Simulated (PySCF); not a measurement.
C2H6B2F2.
Atom-mapped SMILES: `[CH3:1][BH:2][CH2:3][B:4]([F:5])[F:6]` (hydrogens: H7, H8, H9 on C1; H10 on B2; H11, H12 on C3)

Method: PySCF, PBE0-D3(BJ)/def2-SVP geometry optimisation, gas phase; density fitting, grid level 1; the optimiser is geomeTRIC in internal coordinates, started from a GFN2-xTB structure with every atom displaced at random (about 0.01 Å).

Step 0: E = -8945.4352 eV
```
atom  x, y, z in Å  |  force x, y, z in eV/Å
C1      1.6228   -0.1456    0.6555   -1.798   1.292  -0.052
B2      0.6498   -0.1127   -0.6018   -0.263   0.851   1.713
C3     -0.7515    0.6526   -0.5428    1.360  -0.123   0.840
B4     -1.7745   -0.3418    0.0072   -1.517  -0.910  -0.277
F5     -2.0083   -0.5667    1.2869    0.469   0.277   0.378
F6     -2.5769   -1.0844   -0.7717    0.567   0.370  -0.101
H7      2.3203    0.7005    0.5598    0.123   0.184  -0.126
H8      2.2150   -1.0192    0.7227    0.892  -1.341   0.097
H9      1.0747    0.0294    1.6124    0.274  -0.133  -0.365
H10     0.9599   -0.6538   -1.5805    0.302  -0.604  -1.176
H11    -0.6742    1.4959    0.1611    0.021  -0.052   0.149
H12    -1.0258    1.0125   -1.5103   -0.431   0.189  -1.079
```

Step 1: E = -8945.5544 eV
```
atom  x, y, z in Å  |  force x, y, z in eV/Å
C1      1.5524   -0.1510    0.6684    0.237  -0.317   0.040
B2      0.6092   -0.0716   -0.5698   -0.102  -0.120  -0.171
C3     -0.7504    0.7148   -0.5414   -0.276   0.183  -0.218
B4     -1.7741   -0.3351    0.0005    1.072   0.010   0.127
F5     -1.8661   -0.5200    1.3076   -0.442  -0.035   0.030
F6     -2.3721   -1.2030   -0.7856   -0.417  -0.061  -0.070
H7      2.3125    0.6451    0.5399    0.003   0.005  -0.028
H8      2.1228   -1.1019    0.7268   -0.148   0.280  -0.027
H9      1.0565    0.0382    1.6307   -0.036   0.046   0.042
H10     0.8935   -0.6600   -1.5985    0.057   0.084   0.098
H11    -0.6992    1.5553    0.1666   -0.016   0.010   0.074
H12    -1.0538    1.0560   -1.5466    0.069  -0.085   0.101
```

Task: Estimate the geometry and energy of step 2. (The exact step hangs on the optimiser's Hessian estimate; all steps are aligned on step 1, rigid shifts and turns removed.)

Result: E = -8945.5669 eV, largest force 0.808 eV/Å
```
atom  x, y, z in Å  |  force x, y, z in eV/Å
C1      1.6013   -0.1360    0.6604    0.025  -0.116   0.034
B2      0.6306   -0.0915   -0.5606    0.009   0.109  -0.081
C3     -0.7381    0.6805   -0.5201    0.282  -0.136   0.293
B4     -1.7602   -0.3702    0.0186   -0.695   0.366  -0.187
F5     -2.0832   -0.5422    1.2916    0.439   0.123   0.082
F6     -2.4606   -1.1123   -0.8184    0.043  -0.275  -0.212
H7      2.3397    0.6746    0.4972   -0.019   0.012  -0.034
H8      2.1916   -1.0647    0.7183   -0.022   0.043   0.003
H9      1.1219    0.0630    1.6312    0.012   0.029  -0.001
H10     0.9243   -0.6693   -1.5880    0.019   0.002   0.023
H11    -0.6945    1.5203    0.1918    0.000  -0.041   0.037
H12    -1.0417    1.0145   -1.5234   -0.093  -0.114   0.044
```

The energy changes by -0.0125 eV. The first-order estimate −F·Δx gives -0.1485 eV and the mean of the old and new forces, exact on a quadratic surface, -0.0115 eV. The step makes an angle of 70° with the force vector and moves no atom by more than 0.219 Å.

What follows is the cost of the whole optimisation. On Arm Neoverse V1, one thread, on a shared host, this took 45 s and 0.47 GiB of memory at its peak.
